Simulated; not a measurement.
Values are calculated unless marked as measured or tabulated.
All-electron atom: Er I in [Xe] 4f12 6s1 5d1 (not the ground configuration). Code: a radial shooting solver on a logarithmic mesh with Libxc functionals. Model: scalar-relativistic Kohn-Sham, SCAN, spin-polarised, spherical densities, finite nucleus; open shells are filled with parallel spins first (spin-orbit coupling, left out, can overturn this in heavy ions); meta-GGA in the generalised Kohn-Sham scheme; Fermi nuclear charge, rms radius 5.2516 fm.

X-ray form factor f0, the Fourier transform of the density (f0(0) = 68):

| sin(theta)/lambda (1/angstrom) | f0 (electrons) |
|---|---|
| 0.05 | 66.745 |
| 0.1 | 63.944 |
| 0.15 | 60.639 |
| 0.2 | 57.147 |
| 0.25 | 53.609 |
| 0.3 | 50.166 |
| 0.4 | 43.942 |
| 0.5 | 38.739 |
| 0.6 | 34.384 |
| 0.8 | 27.504 |
| 1 | 22.572 |
| 1.25 | 18.567 |
| 1.5 | 16.067 |
| 2 | 12.573 |

Timing: the calculation behind this took 0.84 s on one thread (processor not recorded).
